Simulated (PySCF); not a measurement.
Isomers of C3H8Si. All species are isolated molecules in the gas phase. One relaxed conformer stands for each flexible species; it need not be the lowest. Strings in code marks are SMILES.

The HOMO–LUMO gap from two functionals at the same geometries (PBE0-D3(BJ)/def2-TZVP), both in PySCF: PBE-D3(BJ)/def2-TZVP and PBE0-D3(BJ)/def2-TZVP. 

| species | PBE0-D3(BJ)/def2-TZVP (eV) |
|---|---|
| `CC(C)=[SiH2]` | 4.90 |
| `C(/C)=[SiH]\C` | 5.30 |
| `C/[SiH]=C\C` | 5.33 |
| `[SiH2]=CCC` (C–C–C–Si torsion 118°) | 5.13 |
| `C[C@@H]1C[SiH2]1` | 7.01 |
| `C=[SiH]CC` (C–Si–C–C torsion 1°) | 5.59 |
| `C[SiH]1CC1` | 7.53 |
| `[SiH3]C1CC1` | 9.19 |
| `C1C[SiH2]C1` | 8.27 |
| `C=C(C)[SiH3]` | 7.39 |

Q: What does PBE-D3(BJ)/def2-TZVP give for each?

A: 
- `CC(C)=[SiH2]`: 3.20
- `C(/C)=[SiH]\C`: 3.53
- `C/[SiH]=C\C`: 3.56
- `[SiH2]=CCC` (C–C–C–Si torsion 118°): 3.39
- `C[C@@H]1C[SiH2]1`: 5.11
- `C=[SiH]CC` (C–Si–C–C torsion 1°): 3.78
- `C[SiH]1CC1`: 5.58
- `[SiH3]C1CC1`: 7.12
- `C1C[SiH2]C1`: 6.23
- `C=C(C)[SiH3]`: 5.27
Over these rows, drawn at random from the members with no instability flagged (it was tested for open shells, ions and some series alone), PBE minus PBE0-D3(BJ): mean -1.89 eV, from -2.11 eV to -1.70 eV.
